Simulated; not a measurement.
Se21+, configuration [Ne] 3p3 (not the ground configuration).

All-electron calculation, scalar-relativistic Kohn-Sham, PBEsol, spin-polarised, spherical densities, point nucleus; open shells are filled with parallel spins first. Program: a radial shooting solver on a logarithmic mesh with Libxc functionals.

Energy parts (eV):
total: -58731.225
kinetic: 60069.709
electron-nucleus: -128344.895
Hartree: 11148.573
exchange-correlation: -1604.612

Orbitals (lengths in bohr, moments of r in powers of bohr; <r^-3> diverges for s and p1/2; r(90%) holds 90 % of the orbital's charge):
orbital  occ.  eigenvalue (eV)      <r>  <r^-3>  r(90%)  <1/r>
1s up       1        -13399.24  0.04410       -  0.0788  34.55
1s down     1        -13395.42  0.04409       -  0.0788  34.55
2s up       1        -2475.909   0.1936       -   0.298  7.726
2s down     1        -2472.150   0.1933       -   0.298  7.733
2p up       3        -2290.580   0.1686    1257   0.274  7.558
2p down     3        -2285.852   0.1684    1256   0.274  7.560
3s up       0        -926.9416   0.4838       -   0.701  3.029
3s down     0        -905.9700   0.4838       -   0.702  3.030
3p up       3        -868.2194   0.4723   285.6   0.698  2.938
3p down     0        -847.5510   0.4719   287.7   0.699  2.945
3d up       0        -786.5062   0.4260   40.94   0.649  2.775
3d down     0        -769.1514   0.4228   42.11   0.646  2.801
4p up       0        -451.7199   0.9197   107.3    1.31  1.553
4f up       0        -404.0910   0.7885   4.598    1.15  1.434

The highest occupied level is 3p up at -868.22 eV. The configuration is held as typed, so some empty levels lie below it. Summed over all electrons, <r^2> = 1.071 bohr^2, which gives a Langevin (diamagnetic) susceptibility term of -0.848 x 10^-6 cm^3/mol. Spin moment in Bohr magnetons: 3. The density falls to 0.001 e/bohr^3 at r = 1.21 bohr.

Timing: the run behind this took 0.1 s of wall time on one thread (processor not recorded).
